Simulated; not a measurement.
```yaml
crystal:
  periodic: [false, false, false]
  atoms:
    - {symbol: C, position_ang: [-1.383279, 0.510400, -0.215433]}
    - {symbol: W, position_ang: [0.672732, 0.232658, 0.190185]}
    - {symbol: N, position_ang: [0.667435, -0.938387, 1.482789]}
    - {symbol: N, position_ang: [1.283872, -0.438724, -1.299083]}
    - {symbol: F, position_ang: [1.513744, 1.844012, 0.666064]}
    - {symbol: H, position_ang: [-1.878453, -0.420992, -0.492675]}
    - {symbol: H, position_ang: [-1.872912, 0.908770, 0.678652]}
    - {symbol: H, position_ang: [-1.491669, 1.218498, -1.042876]}
    - {symbol: H, position_ang: [0.864463, -1.825330, 1.918894]}
    - {symbol: H, position_ang: [1.707267, -1.142102, -1.883620]}
basis:
  gaussian: {orbitals: def2-SVP}
hamiltonian: {xc: {name: B3LYP-D3}}
correlation: {electrons: outside_noble_gas}
```

```sh
$ dft run in.yaml --threads 4 --pin off --events-out ev --progress --plain --max-ram 10444MiB
```

Shortened log:

```
Error: YAML parse error: error: line 16 column 19: hamiltonian.xc: no functional is named "B3LYP-D3"; the names, which are not case-sensitive, are SVWN5, SPW92, PBE, PBE0, PBEsol, revPBE, revPBE0, RPBE, rPW86-PBE, HSE06, wPBEh, LC-wPBE, HISS, HF, BLYP, B3LYP, B3LYP5, BHLYP, CAM-B3LYP, r2SCAN, r2SCANh, r2SCAN0, r2SCAN50, B97, wB97, wB97X, wB97X-V, B97M-V, wB97M-V, B2PLYP, B2GP-PLYP, PBE0-DH, PBE-QIDH
14 | basis:
15 |   gaussian: {orbitals: def2-SVP}
16 | hamiltonian: {xc: {name: B3LYP-D3}}
17 | correlation: {electrons: outside_noble_gas}
```

**Question.** What is wrong with this run?

**Answer.** The method's name isn't one that the program takes here. The program refused the input.

HSE06 is defined as in plane-wave codes.
